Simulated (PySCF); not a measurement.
A series of related molecules.

All values: PBE0/pcSseg-1 (PySCF) at GFN2-xTB geometries, gas phase, one conformer each.

Task: Rank by the highest IAO charge on any atom, highest value first.
A. `CN1[SiH2]C(=O)[SiH2][C@H]1[SiH3]`
B. `CN[SiH2]C(=O)[SiH2]C[SiH3]`
C. `[SiH3]C[Si@@H](O)C(=O)[SiH2]NC`
D. `CN[Si@@H]1C(=O)[SiH2][C@@H]1[SiH3]`
E. `[SiH3]CCC([SiH2]NC)=O`

Result: C (+1.091 e), D (+0.947 e), E (+0.847 e), B (+0.828 e), A (+0.810 e).

Task: Rank by dipole moment, lowest first.
A. `[CH3:1][NH:2][SiH2:3][C:4](=[O:5])[SiH2:6][SiH2:7][SiH3:8]` with C1–N2–Si3–C4 -174°, N2–Si3–C4–O5 6°, Si3–C4–Si6–Si7 -95°, C4–Si6–Si7–Si8 -104°
B. `[CH3:1][NH:2][SiH2:3][C:4](=[O:5])[SiH2:6][C@H:7]([CH3:8])[SiH3:9]` with C1–N2–Si3–C4 -48°, N2–Si3–C4–O5 120°, Si3–C4–Si6–C7 -68°, C4–Si6–C7–C8 -52°
C. `[CH3:1][NH:2][SiH2:3][C:4](=[O:5])[SiH2:6][CH3:7]` with C1–N2–Si3–C4 -60°, N2–Si3–C4–O5 37°, Si3–C4–Si6–C7 -46°
D. `[CH3:1][NH:2][Si@@H:3]1[C:4](=[O:5])[SiH2:6][C@@H:7]1[SiH3:8]` with C1–N2–Si3–C4 170°, N2–Si3–C4–O5 83°, Si3–C4–Si6–C7 -9°, C4–Si6–C7–Si8 137°, N2–Si3–C7–Si6 98°
E. `[CH3:1][N:2]1[SiH2:3][C:4](=[O:5])[SiH2:6][C@H:7]1[SiH3:8]` with C1–N2–Si3–C4 -176°, N2–Si3–C4–O5 179°, Si3–C4–Si6–C7 -12°, C4–Si6–C7–Si8 -101°
F. `[CH3:1][NH:2][SiH2:3][C:4](=[O:5])[SiH2:6][C:7](=[O:8])[SiH3:9]` with C1–N2–Si3–C4 -173°, N2–Si3–C4–O5 -147°, Si3–C4–Si6–C7 -140°, C4–Si6–C7–O8 126°

Result: A (1.47 D), C (1.69 D), D (2.32 D), B (2.69 D), E (3.19 D), F (4.30 D).

Task: Rank by HOMO–LUMO gap, lowest first.
A. `[SiH3]CCC(=O)[SiH2]NC`
B. `CN[SiH2]C(=O)[SiH2][SiH2][SiH3]`
C. `[SiH2](NC)C([SiH2][C@H](C)[SiH3])=O`
D. `CN[SiH2]C(=O)[SiH2]C(=O)[SiH3]`
E. `[Si@H]1(NC)[C@@H]([SiH3])[SiH2]C1=O`

Result: D (3.63 eV), E (4.16 eV), C (4.40 eV), B (4.55 eV), A (5.47 eV).

All values together:

```json
{"SMILES": "CN[SiH2]C(=O)[SiH2]C[SiH3]", "change": "parent", "formula": "C3H13NOSi3", "μ (D)": "1.56", "HOMO (eV)": "-6.28", "LUMO (eV)": "-1.65", "lowest IAO charge (e)": "-0.821 (C)", "highest IAO charge (e)": "+0.828 (Si)", "lowest Hirshfeld charge (e)": "-0.246 (N)", "highest Hirshfeld charge (e)": "+0.344 (Si)"}
{"SMILES": "CN[SiH2]C(=O)CC[SiH3]", "change": "Si replaced by C", "formula": "C4H13NOSi2", "μ (D)": "3.22", "HOMO (eV)": "-6.85", "LUMO (eV)": "-1.38", "lowest IAO charge (e)": "-0.677 (N)", "highest IAO charge (e)": "+0.847 (Si)", "lowest Hirshfeld charge (e)": "-0.244 (N)", "highest Hirshfeld charge (e)": "+0.357 (Si)"}
{"SMILES": "CN[SiH2]C(=O)[SiH2][SiH2][SiH3]", "change": "C replaced by Si", "formula": "C2H13NOSi4", "μ (D)": "1.47", "HOMO (eV)": "-6.37", "LUMO (eV)": "-1.82", "lowest IAO charge (e)": "-0.677 (N)", "highest IAO charge (e)": "+0.836 (Si)", "lowest Hirshfeld charge (e)": "-0.245 (N)", "highest Hirshfeld charge (e)": "+0.346 (Si)"}
{"SMILES": "CN[SiH2]C(=O)[SiH2][C@H](C)[SiH3]", "change": "H on C replaced by CH3", "formula": "C4H15NOSi3", "μ (D)": "2.69", "HOMO (eV)": "-6.11", "LUMO (eV)": "-1.71", "lowest IAO charge (e)": "-0.674 (N)", "highest IAO charge (e)": "+0.828 (Si)", "lowest Hirshfeld charge (e)": "-0.243 (N)", "highest Hirshfeld charge (e)": "+0.351 (Si)"}
{"SMILES": "CN1[SiH2]C(=O)[SiH2][C@H]1[SiH3]", "change": "ring closed by a new C-N bond", "formula": "C3H11NOSi3", "μ (D)": "3.19", "HOMO (eV)": "-6.14", "LUMO (eV)": "-1.86", "lowest IAO charge (e)": "-0.532 (C)", "highest IAO charge (e)": "+0.810 (Si)", "lowest Hirshfeld charge (e)": "-0.213 (O)", "highest Hirshfeld charge (e)": "+0.344 (Si)"}
{"SMILES": "CN[Si@@H]1C(=O)[SiH2][C@@H]1[SiH3]", "change": "ring closed by a new C-Si bond", "formula": "C3H11NOSi3", "μ (D)": "2.32", "HOMO (eV)": "-6.03", "LUMO (eV)": "-1.86", "lowest IAO charge (e)": "-0.950 (C)", "highest IAO charge (e)": "+0.947 (Si)", "lowest Hirshfeld charge (e)": "-0.288 (C)", "highest Hirshfeld charge (e)": "+0.374 (Si)"}
{"SMILES": "CN[SiH2]C(=O)[Si@H](O)C[SiH3]", "change": "H on Si replaced by OH", "formula": "C3H13NO2Si3", "μ (D)": "3.29", "HOMO (eV)": "-6.18", "LUMO (eV)": "-1.84", "lowest IAO charge (e)": "-0.840 (C)", "highest IAO charge (e)": "+1.091 (Si)", "lowest Hirshfeld charge (e)": "-0.314 (O)", "highest Hirshfeld charge (e)": "+0.399 (Si)"}
{"SMILES": "CN[SiH2]C(=O)[SiH2]C(=O)[SiH3]", "change": "CH2 replaced by C=O", "formula": "C3H11NO2Si3", "μ (D)": "4.30", "HOMO (eV)": "-6.12", "LUMO (eV)": "-2.49", "lowest IAO charge (e)": "-0.678 (N)", "highest IAO charge (e)": "+0.859 (Si)", "lowest Hirshfeld charge (e)": "-0.243 (N)", "highest Hirshfeld charge (e)": "+0.360 (Si)"}
{"SMILES": "CN[SiH2]C(=O)[SiH2]C", "change": "terminal Si group replaced by H", "formula": "C3H11NOSi2", "μ (D)": "1.69", "HOMO (eV)": "-5.82", "LUMO (eV)": "-1.59", "lowest IAO charge (e)": "-0.719 (C)", "highest IAO charge (e)": "+0.823 (Si)", "lowest Hirshfeld charge (e)": "-0.242 (N)", "highest Hirshfeld charge (e)": "+0.350 (Si)"}
```

Conformers: `[CH3:1][NH:2][SiH2:3][C:4](=[O:5])[SiH2:6][CH2:7][SiH3:8]` with C1–N2–Si3–C4 173°, N2–Si3–C4–O5 -9°, Si3–C4–Si6–C7 -68°, C4–Si6–C7–Si8 179°; `[CH3:1][NH:2][SiH2:3][C:4](=[O:5])[CH2:6][CH2:7][SiH3:8]` with C1–N2–Si3–C4 176°, N2–Si3–C4–O5 -13°, Si3–C4–C6–C7 161°, C4–C6–C7–Si8 41°; `[CH3:1][NH:2][SiH2:3][C:4](=[O:5])[SiH2:6][SiH2:7][SiH3:8]` with C1–N2–Si3–C4 -174°, N2–Si3–C4–O5 6°, Si3–C4–Si6–Si7 -95°, C4–Si6–Si7–Si8 -104°; `[CH3:1][NH:2][SiH2:3][C:4](=[O:5])[SiH2:6][C@H:7]([CH3:8])[SiH3:9]` with C1–N2–Si3–C4 -48°, N2–Si3–C4–O5 120°, Si3–C4–Si6–C7 -68°, C4–Si6–C7–C8 -52°; `[CH3:1][N:2]1[SiH2:3][C:4](=[O:5])[SiH2:6][C@H:7]1[SiH3:8]` with C1–N2–Si3–C4 -176°, N2–Si3–C4–O5 179°, Si3–C4–Si6–C7 -12°, C4–Si6–C7–Si8 -101°; `[CH3:1][NH:2][Si@@H:3]1[C:4](=[O:5])[SiH2:6][C@@H:7]1[SiH3:8]` with C1–N2–Si3–C4 170°, N2–Si3–C4–O5 83°, Si3–C4–Si6–C7 -9°, C4–Si6–C7–Si8 137°, N2–Si3–C7–Si6 98°; `[CH3:1][NH:2][SiH2:3][C:4](=[O:5])[Si@H:6]([OH:7])[CH2:8][SiH3:9]` with C1–N2–Si3–C4 -168°, N2–Si3–C4–O5 -143°, Si3–C4–Si6–O7 -26°, C4–Si6–O7–H 22°, C4–Si6–C8–Si9 164°; `[CH3:1][NH:2][SiH2:3][C:4](=[O:5])[SiH2:6][C:7](=[O:8])[SiH3:9]` with C1–N2–Si3–C4 -173°, N2–Si3–C4–O5 -147°, Si3–C4–Si6–C7 -140°, C4–Si6–C7–O8 126°; `[CH3:1][NH:2][SiH2:3][C:4](=[O:5])[SiH2:6][CH3:7]` with C1–N2–Si3–C4 -60°, N2–Si3–C4–O5 37°, Si3–C4–Si6–C7 -46°.

Task: Give the shifts from the parent, `CN[SiH2]C(=O)[SiH2]C[SiH3]`.

Result: 
```
                            SMILES  change in μ (D)  change in HOMO (eV)  change in LUMO (eV)
             CN[SiH2]C(=O)CC[SiH3]            +1.66                -0.57                +0.27
   CN[SiH2]C(=O)[SiH2][SiH2][SiH3]            -0.09                -0.09                -0.17
 CN[SiH2]C(=O)[SiH2][C@H](C)[SiH3]            +1.13                +0.17                -0.06
  CN1[SiH2]C(=O)[SiH2][C@H]1[SiH3]            +1.63                +0.14                -0.21
CN[Si@@H]1C(=O)[SiH2][C@@H]1[SiH3]            +0.76                +0.25                -0.21
     CN[SiH2]C(=O)[Si@H](O)C[SiH3]            +1.73                +0.10                -0.19
    CN[SiH2]C(=O)[SiH2]C(=O)[SiH3]            +2.74                +0.16                -0.84
              CN[SiH2]C(=O)[SiH2]C            +0.13                +0.46                +0.06
```

Cost: 9 timed runs behind this (PBE0/pcSseg-1 NMR shielding; inputs of 18 to 24 atoms) needed 58 s to 3.6 min of wall time each (median 2.2 min), on one thread of various AMD EPYC, Arm Neoverse and Intel Xeon processors. The hosts were shared with other jobs.
